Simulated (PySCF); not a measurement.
# Worked example for `[S-]c1ccc(-c2cccs2)o1` ([C8H5OS2]-): detachment energy to the radical

These are calculated values, ωB97X-D3(BJ)/ma-def2-SVP in PySCF (grid level 2) at geometries from PBE0-D3(BJ)/def2-SVP. Zero-point energies come from unscaled GFN2-xTB harmonic frequencies. These were taken at the GFN2-xTB minima.

```tsv
state	structure	E / Eh
parent	parent	-1179.171558
radical	parent	-1179.086081
radical	radical	-1179.087616
parent	radical	-1179.168295
```

Zero-point energy of the radical less that of the parent: 0.014 eV. 1 Eh = 27.2114 eV.

Problem. Work out the vertical and adiabatic detachment energy.

Solution. Vertical: (-1179.086081) − (-1179.171558) = 0.085477 Eh = 2.33 eV. Adiabatic: 0.083942 Eh = 2.284 eV, and 2.30 eV with zero-point energy.

Problem. And the inner reorganisation energy of self-exchange?

Solution. The radical relaxes by 41.8 meV and the parent by 88.8 meV, so λ = 131 meV.

Known limits: structures of the anions come from def2-SVP, which lacks diffuse functions; ma-def2-SVP is a small basis, whose errors can reach tens of kJ/mol.

Time and hardware: 5 timed runs behind this (inputs of 16 atoms) took 51 s to 15 min of wall time each (median 1.7 min), on one thread of Intel Xeon at 2.7 GHz. The hosts were shared with other jobs.
